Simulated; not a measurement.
The same path of C₅H₁₂Si (18 atoms, charge 0, multiplicity 1) was run twice with different band settings. The coordinate that changes most is the dihedral C3–Si5–C6–H17.

Level of theory: RKS revPBE-D4/STO-3G.

Relaxed end points:

```xyz
18
Properties=species:S:1:pos:R:3
C 0.489 -2.120 -0.696
C 1.083 -1.178 0.061
C 0.992 0.343 -0.134
C 0.483 0.755 -1.551
Si -0.113 1.079 1.239
C -1.854 0.380 1.101
H -0.121 -1.870 -1.579
H 0.589 -3.193 -0.462
H 1.679 -1.494 0.942
H 2.015 0.761 0.005
H 0.522 1.857 -1.671
H -0.563 0.431 -1.714
H 1.110 0.298 -2.343
H 0.459 0.743 2.539
H -0.139 2.531 1.104
H -2.490 0.709 1.943
H -2.343 0.704 0.165
H -1.834 -0.724 1.103
```

```xyz
18
Properties=species:S:1:pos:R:3
C 0.501 -2.145 -0.602
C 1.089 -1.171 0.120
C 0.994 0.340 -0.134
C 0.499 0.697 -1.571
Si -0.129 1.121 1.199
C -1.870 0.423 1.053
H -0.106 -1.933 -1.498
H 0.605 -3.207 -0.326
H 1.680 -1.452 1.015
H 2.014 0.767 -0.001
H 0.529 1.793 -1.730
H -0.542 0.357 -1.734
H 1.139 0.217 -2.339
H 0.421 0.822 2.516
H -0.148 2.568 1.021
H -1.851 -0.682 1.074
H -2.514 0.766 1.883
H -2.348 0.732 0.107
```

Common settings: movable images 9; climbing image yes; optimiser quadratic models (default); start path through a guess of the saddle point; force threshold 0.05 eV/Å; end points relaxed.

| run | spring | iteration limit |
| --- | --- | --- |
| 1 | 5.0 eV/Å² | 33 |
| 2 | 0.5 eV/Å² | 31 |

Q: What does each run give, and how far can it be trusted?

A: Run 1: converged after 14 iterations, highest image 0.041 eV above the first end. The profile has 2 maxima (images 3, 8) with wells between them (image 5): this band takes more than one step, which may be the mechanism or a detour left from its start path. A vibrational analysis at the climbing image gives one clearly imaginary mode, 121i cm⁻¹: a first-order saddle point.
Run 2: converged after 13 iterations, highest image 0.041 eV above the first end. The profile has 2 maxima (images 3, 8) with wells between them (image 5): this band takes more than one step, which may be the mechanism or a detour left from its start path. Another band between the same ends (9 images) ends at a top of the same energy, where a vibrational analysis finds 1 clearly imaginary mode.
Limits of this set-up: minimal basis.

Wall time of the runs: revPBE-D4/STO-3G relaxation (2 runs, 18 atoms), 86 s to 2 min each; revPBE-D4/STO-3G vibrational analysis, 8.7 min; revPBE-D4/STO-3G path search (2 runs, 18 atoms), 14 to 15 min each. They ran on one thread of Arm Neoverse N1. Launch command: `dft run input.yaml --threads 1 --pin off --max-ram 2048MiB --backend cpu --events-out ev --progress --plain --runs-dir out`. Each time covers all that its run computed. The hosts were shared, so the times are rough. The program was a development build.
